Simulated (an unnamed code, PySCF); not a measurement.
Al(H)3(HNMe2) (C₂H₁₀AlN), SMILES CNC.[AlH3] (of its parts, which are bonded in the computed structure), neutral, multiplicity 1. Atoms are numbered in the order given.

```xyz
14

Al    -1.4431    -0.5272     0.0371
H     -1.7365    -0.7807     1.5987
H     -2.3050     0.6160    -0.6972
H     -0.9858    -1.7925    -0.8460
C      0.8521     0.8811    -1.1340
N      0.3721     0.4502     0.1821
C      1.3568    -0.3587     0.9062
H      1.8024     1.4358    -1.0604
H      1.0044    -0.0066    -1.7643
H      0.0916     1.5133    -1.6112
H      0.1635     1.2816     0.7389
H      2.3169     0.1719     1.0192
H      1.5274    -1.2916     0.3502
H      0.9594    -0.6180     1.8964
```
Charge 0, spin multiplicity 1.

Geometry optimised at PBE0-D3(BJ)/def2-SVP. The structure was generated by enumeration; whether it is a known compound was not checked.

Two levels are set side by side: PBE-D3(BJ)/def2-SVP (unnamed code) and PBE0-D3(BJ)/def2-SVP (unnamed code). Each level has its own optimised geometry; the coordinates shown are those of the second. Frequencies come from the Hessian of PySCF at each geometry. Differences are taken from unrounded values.

| quantity | PBE0-D3(BJ) |
|---|---|
| mean bond length (Å) | 1.342 |
| bond Al1–N6 (Å) | 2.067 |
| bond C5–N6 (Å) | 1.466 |
| bond N6–C7 (Å) | 1.466 |
| bond Al1–H2 (Å) | 1.609 |
| bond Al1–H3 (Å) | 1.609 |
| bond Al1–H4 (Å) | 1.609 |
| bond C5–H8 (Å) | 1.103 |
| bond C5–H9 (Å) | 1.099 |
| bond C5–H10 (Å) | 1.098 |
| bond N6–H11 (Å) | 1.022 |
| bond C7–H12 (Å) | 1.103 |
| bond C7–H13 (Å) | 1.099 |
| bond C7–H14 (Å) | 1.098 |
| highest harmonic wavenumber (cm⁻¹) | 3525 |
| mean harmonic wavenumber (cm⁻¹) | 1419 |
| zero-point energy (kcal/mol) | 73.03 |

Task: What does PBE-D3(BJ) give, and how far is it from PBE0-D3(BJ)? (The exact figures need the calculation; the answer reports its results.)

Result: 
```json
[
 {"quantity": "mean bond length (Å)", "PBE-D3(BJ)": "1.352", "PBE-D3(BJ) minus PBE0-D3(BJ)": "0.010"},
 {"quantity": "bond Al1–N6 (Å)", "PBE-D3(BJ)": "2.085", "PBE-D3(BJ) minus PBE0-D3(BJ)": "0.018"},
 {"quantity": "bond C5–N6 (Å)", "PBE-D3(BJ)": "1.478", "PBE-D3(BJ) minus PBE0-D3(BJ)": "0.012"},
 {"quantity": "bond N6–C7 (Å)", "PBE-D3(BJ)": "1.478", "PBE-D3(BJ) minus PBE0-D3(BJ)": "0.012"},
 {"quantity": "bond Al1–H2 (Å)", "PBE-D3(BJ)": "1.618", "PBE-D3(BJ) minus PBE0-D3(BJ)": "0.009"},
 {"quantity": "bond Al1–H3 (Å)", "PBE-D3(BJ)": "1.618", "PBE-D3(BJ) minus PBE0-D3(BJ)": "0.009"},
 {"quantity": "bond Al1–H4 (Å)", "PBE-D3(BJ)": "1.619", "PBE-D3(BJ) minus PBE0-D3(BJ)": "0.009"},
 {"quantity": "bond C5–H8 (Å)", "PBE-D3(BJ)": "1.111", "PBE-D3(BJ) minus PBE0-D3(BJ)": "0.009"},
 {"quantity": "bond C5–H9 (Å)", "PBE-D3(BJ)": "1.107", "PBE-D3(BJ) minus PBE0-D3(BJ)": "0.008"},
 {"quantity": "bond C5–H10 (Å)", "PBE-D3(BJ)": "1.106", "PBE-D3(BJ) minus PBE0-D3(BJ)": "0.008"},
 {"quantity": "bond N6–H11 (Å)", "PBE-D3(BJ)": "1.031", "PBE-D3(BJ) minus PBE0-D3(BJ)": "0.009"},
 {"quantity": "bond C7–H12 (Å)", "PBE-D3(BJ)": "1.111", "PBE-D3(BJ) minus PBE0-D3(BJ)": "0.009"},
 {"quantity": "bond C7–H13 (Å)", "PBE-D3(BJ)": "1.107", "PBE-D3(BJ) minus PBE0-D3(BJ)": "0.008"},
 {"quantity": "bond C7–H14 (Å)", "PBE-D3(BJ)": "1.106", "PBE-D3(BJ) minus PBE0-D3(BJ)": "0.008"},
 {"quantity": "highest harmonic wavenumber (cm⁻¹)", "PBE-D3(BJ)": "3399", "PBE-D3(BJ) minus PBE0-D3(BJ)": "-126"},
 {"quantity": "mean harmonic wavenumber (cm⁻¹)", "PBE-D3(BJ)": "1373", "PBE-D3(BJ) minus PBE0-D3(BJ)": "-46"},
 {"quantity": "zero-point energy (kcal/mol)", "PBE-D3(BJ)": "70.67", "PBE-D3(BJ) minus PBE0-D3(BJ)": "-2.36"}
]
```

Exact exchange shortens and stiffens bonds; PBE has none. Differences between two approximate levels are no errors against the true value.
